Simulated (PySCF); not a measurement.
Ionisation energy of Cf⁷⁶⁺ by level of theory

Cf⁷⁶⁺ [Ar] 3d4 (5D) → Cf⁷⁷⁺ [Ar] 3d3 (4F), as a difference of total energies. All numbers are calculated (PySCF 2.14, scalar relativity by spin-free X2C-1e, in an even-tempered Gaussian basis (16 s from 27 bohr⁻², ratio 2.5; 13 p from 35 bohr⁻², ratio 2.5; 7 d from 35 bohr⁻², ratio 2.5; 4 f from 120 bohr⁻², ratio 2.7; 3 g from 190 bohr⁻², ratio 2.7)). Correlated levels: outer shells: [Ne] frozen; virtual orbitals above 40 to 60 times the deepest correlated orbital energy dropped. The calculations carry no spin-orbit coupling.

| method | ionisation energy (eV) |
| --- | --- |
| UHF | 9998.0 |
| LDA | 9994.7 |
| PBE | 9993.6 |
| PBE0 | 9995.3 |
| r2SCAN | 9993.8 |
| BLYP | 9993.7 |
| revPBE | 9993.6 |
| MP2 (outer shells) | 9998.5 |
| SCS-MP2 (outer shells) | 9997.9 |

Spin-orbit coupling is strong in these open shells (close to jj coupling). The scalar numbers leave it out and a first-order estimate fails, so it can dominate the gap to the real levels.

Breit and QED terms and the two-electron picture change are absent.

For comparison: 10140 ± 110 eV (theoretical estimate listed by NIST; NIST Atomic Spectra Database, ionization energies).
